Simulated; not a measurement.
Ra, 88 electrons, occupied as [Rn] 7s2.

Method: scalar-relativistic Kohn-Sham, LDA (Slater exchange, Perdew-Wang correlation), spin-polarised, spherical densities, finite nucleus; Fermi nuclear charge, rms radius 5.7211 fm; hard spherical wall at 1.5 bohr; computed with a radial shooting solver on a logarithmic mesh with Libxc functionals.

Energy parts (eV):
part                       energy
total                  -675553.09
kinetic                 794453.84
electron-nucleus      -1730563.06
Hartree                 272467.84
exchange-correlation    -11911.72

Orbitals (lengths in bohr, moments of r in powers of bohr; r(max) is where P^2 peaks; r(90%) holds 90 % of the orbital's charge):
orbital  occ.  eigenvalue (eV)      <r^2>       <r^4>    r(max)  r(90%)
1s          2        -103783.9  0.0002967   2.481e-07  0.008793  0.0269
2s          2        -18882.41   0.004461  0.00003473   0.05171  0.0955
2p          6        -15887.03   0.003901  0.00003032   0.04366  0.0922
3s          2        -4518.405    0.02864    0.001236    0.1461   0.232
3p          6        -3677.071    0.03023    0.001431    0.1478   0.241
3d         10        -2891.425    0.02513    0.001103    0.1206   0.227
4s          2        -954.1963     0.1353     0.02637    0.3271   0.496
4p          6        -680.8709     0.1576     0.03661    0.3480   0.539
4d         10        -387.5120     0.1763     0.04890    0.3529   0.581
5s          2         -75.5904     0.6198      0.5094    0.7126    1.05
4f         14         -69.9794     0.1942     0.07141    0.3125   0.640
5p          6           3.0519     0.7281      0.6823    0.7968    1.12
5d         10          98.3772     0.8333      0.8717    0.8954    1.18
6s          2         231.7680     0.9888       1.287     1.145    1.29
6p          6         305.3167     0.9649       1.272     1.176    1.30
6d          0         399.8356     0.9206       1.213     1.203    1.30
7s          2         690.0439     0.9271       1.252     1.283    1.34
7p          0         777.9943     0.9096       1.226     1.293    1.34

The highest occupied level is 7s at 690.04 eV. The configuration is held as typed, so some empty levels lie below it. The electron density at the nucleus is 4.842e+06 e/bohr^3 (large components only). The density falls to 0.001 e/bohr^3 at r = 1.49 bohr.

Cost: the calculation behind this took 0.39 s (wall time) on one thread (processor not recorded).
